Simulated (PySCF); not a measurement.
SMILES Oc1ccc(C=S)o1, C5H4O2S

Molfile (atoms numbered from 1):
```
C5H4O2S
     RDKit          3D

 12 12  0  0  0  0  0  0  0  0999 V2000
   -2.4854    0.6916   -0.2427 O   0  0  0  0  0  0  0  0  0  0  0  0
   -1.3378    0.0524   -0.1221 C   0  0  0  0  0  0  0  0  0  0  0  0
   -1.0813   -1.2851    0.0918 C   0  0  0  0  0  0  0  0  0  0  0  0
    0.3256   -1.3834    0.1313 C   0  0  0  0  0  0  0  0  0  0  0  0
    0.8421   -0.1157   -0.0578 C   0  0  0  0  0  0  0  0  0  0  0  0
    2.1537    0.4184   -0.1193 C   0  0  0  0  0  0  0  0  0  0  0  0
    3.5440   -0.4306    0.0364 S   0  0  0  0  0  0  0  0  0  0  0  0
   -0.2204    0.7618   -0.2129 O   0  0  0  0  0  0  0  0  0  0  0  0
   -2.3128    1.6317   -0.3869 H   0  0  0  0  0  0  0  0  0  0  0  0
   -1.8239   -2.0699    0.2021 H   0  0  0  0  0  0  0  0  0  0  0  0
    0.9364   -2.2713    0.2803 H   0  0  0  0  0  0  0  0  0  0  0  0
    2.1754    1.5076   -0.2891 H   0  0  0  0  0  0  0  0  0  0  0  0
  1  2  1  0
  2  3  2  0
  3  4  1  0
  4  5  2  0
  5  6  1  0
  6  7  2  0
  5  8  1  0
  8  2  1  0
  1  9  1  0
  3 10  1  0
  4 11  1  0
  6 12  1  0
M  END
```

Computed, not measured: quadratic response CAM-B3LYP/aug-cc-pVDZ first hyperpolarisability, Taylor convention, gas phase in PySCF. Geometry: PBE0-D3(BJ)/def2-SVP.

Task: Give the tensor of the second harmonic β(−2ω;ω,ω) at 1907 nm in the axes of these coordinates.

Result: In au, Taylor convention; rows are the first index (the induced dipole):
|  | xx | yy | zz | xy | xz | yz |
| --- | --- | --- | --- | --- | --- | --- |
| x | -2152.9 | -33.1 | -87.0 | -81.1 | -21.1 | -10.5 |
| y | -87.0 | +73.6 | +30.8 | -32.4 | -9.5 | -2.3 |
| z | -20.4 | -2.4 | -18.7 | -9.4 | -79.3 | +30.2 |

Norm of βᵢ = ⅓ Σⱼ (βᵢⱼⱼ + βⱼᵢⱼ + βⱼⱼᵢ): 2267.9 au, hyper-Rayleigh value 916.2 au.

Run time: the PySCF run behind this (12 atoms in its input) took 41 s of wall time on one thread of Arm Neoverse V1, with a peak memory of 0.87 GiB. The host was shared with other jobs, which can slow a run.
